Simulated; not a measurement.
`F[SiH](Br)Br` + `O=CO` → `O=CO[SiH](F)Br` + HBr  (ligand exchange at the Si–Br bond)

Computed with an electronic-structure code on PBE0-D4/def2-TZVP structures; ΔE is electronic, products minus reactants. CCSD(T)/CBS is the MP2 limit (def2-TZVPP, def2-QZVPP) plus CCSD(T) − MP2 in def2-TZVPP, frozen cores. This one scheme is used for every species. Functionals use def2-TZVPP. B3LYP here is the variant with VWN-RPA as its local correlation; programs differ in this. For Br outer-core shells are correlated without core-valence functions, which leaves a few kJ/mol of doubt a bond. Scalar relativity is left out up to krypton. Each species was taken in one conformer, which may not be the lowest.

Task: Is it downhill or uphill in electronic energy at CCSD(T)/CBS, and by how much? (An estimate is asked.)

Result: the program gave: Nearly level: ΔE = +2.0 kJ/mol.

Task: What do these levels give: PBE-D4, r2SCAN-D4, PBE0, B3LYP, CCSD(T)/def2-TZVPP, SCS-MP2/def2-QZVPP? (Best estimate.)

Result: The calculation gave: PBE-D4 15.3, r2SCAN-D4 6.0, PBE0 14.1, B3LYP 4.7, CCSD(T)/def2-TZVPP -3.4, SCS-MP2/def2-QZVPP 0.6 kJ/mol.

Largest T1 diagnostic among the species: 0.016.

From PBE to PBE0 (25 % exact exchange), in def2-TZVPP and without D4, ΔE moves by −3.2 kJ/mol.

Wall-clock times of runs on species here (2 to 8 atoms): PBE-D4/def2-TZVPP single point (4 runs), 0.55 to 3 s each on 2 to 4 threads; CCSD(T)/def2-QZVPP single point (2 runs), 6.5 s to 8 min each on 2 threads. They ran on various AMD EPYC and Arm Neoverse processors. The hosts were shared, and the program was a development build.
